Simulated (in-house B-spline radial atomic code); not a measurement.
**Binding energies in Ce**

NIST's tabulated ground configuration is [Xe] 4f1 5d1 6s2; each binding energy is the energy of the ion with one electron taken from that subshell, relaxed, less that of the parent. Level of theory: Dirac-Hartree-Fock, average of configuration, Fermi nucleus of rms radius 4.8771 fm; calculated with an all-electron radial atomic-structure program (B-spline basis). Energies include first-order Breit, QED and recoil terms.

```json
{"subshell": "1s", "X-ray name": "K", "binding energy (eV)": "40450.5", "-ε (eV)": "40678.9", "relaxation (eV)": "72.2"}
{"subshell": "2s", "X-ray name": "L1", "binding energy (eV)": "6564.7", "-ε (eV)": "6621.6", "relaxation (eV)": "39.7"}
{"subshell": "2p1/2", "X-ray name": "L2", "binding energy (eV)": "6174.7", "-ε (eV)": "6235.1", "relaxation (eV)": "43.6"}
{"subshell": "2p3/2", "X-ray name": "L3", "binding energy (eV)": "5733.6", "-ε (eV)": "5787.0", "relaxation (eV)": "41.9"}
{"subshell": "3s", "X-ray name": "M1", "binding energy (eV)": "1450.7", "-ε (eV)": "1472.6", "relaxation (eV)": "18.9"}
{"subshell": "3p1/2", "X-ray name": "M2", "binding energy (eV)": "1285.9", "-ε (eV)": "1308.1", "relaxation (eV)": "19.5"}
{"subshell": "3p3/2", "X-ray name": "M3", "binding energy (eV)": "1197.5", "-ε (eV)": "1218.0", "relaxation (eV)": "18.8"}
{"subshell": "4s", "X-ray name": "N1", "binding energy (eV)": "309.7", "-ε (eV)": "318.2", "relaxation (eV)": "8.0"}
{"subshell": "4p1/2", "X-ray name": "N2", "binding energy (eV)": "246.5", "-ε (eV)": "254.8", "relaxation (eV)": "7.8"}
{"subshell": "4p3/2", "X-ray name": "N3", "binding energy (eV)": "227.6", "-ε (eV)": "235.3", "relaxation (eV)": "7.4"}
{"subshell": "5s", "X-ray name": "O1", "binding energy (eV)": "48.94", "-ε (eV)": "51.31", "relaxation (eV)": "2.29"}
{"subshell": "5p1/2", "X-ray name": "O2", "binding energy (eV)": "29.44", "-ε (eV)": "31.58", "relaxation (eV)": "2.10"}
{"subshell": "5p3/2", "X-ray name": "O3", "binding energy (eV)": "26.64", "-ε (eV)": "28.61", "relaxation (eV)": "1.96"}
{"subshell": "4f", "X-ray name": "N6,7", "binding energy (eV)": "10.05", "-ε (eV)": "14.57", "relaxation (eV)": "4.66"}
{"subshell": "5d", "X-ray name": "O4,5", "binding energy (eV)": "5.61", "-ε (eV)": "6.42", "relaxation (eV)": "0.83"}
{"subshell": "6s", "X-ray name": "P1", "binding energy (eV)": "4.76", "-ε (eV)": "4.97", "relaxation (eV)": "0.20"}
```

Relaxation = -ε minus the binding energy without Breit, QED and recoil terms.

Emission lines follow as differences of binding energies, with λ = 12398.42 eV·Å / E:

| line | holes | energy (eV) | wavelength (Å) |
| --- | --- | --- | --- |
| K-L3 | 1s → 2p3/2 | 34716.9 | 0.35713 |
| K-L2 | 1s → 2p1/2 | 34275.8 | 0.36173 |
| K-M3 | 1s → 3p3/2 | 39253.0 | 0.31586 |
| L1-M3 | 2s → 3p3/2 | 5367.2 | 2.31 |
| L3-M1 | 2p3/2 → 3s | 4282.9 | 2.8949 |

(1) What screening constant σ does Moseley's law, E = (3/4)·13.6057 eV·(Z - σ)², need for K-L3?

Moseley's non-relativistic formula needs a falling, then negative, screening constant for heavy elements, because relativity binds the 1s electron more strongly than the formula allows.

(2) What does it cost to remove both a 2p3/2 and a 3s electron?

(3) What does it cost to remove both a 2s and a 3p3/2 electron?

## Answers

(1) σ = -0.33.

(2) 7249.4 eV, which is 65.07 eV more than the two single binding energies together.

(3) 7827.2 eV, which is 64.95 eV more than the two single binding energies together.

Timing: 34 timed runs behind this needed 2.3 to 3.6 s of wall time each (median 3.1 s), on one thread (processor not recorded).
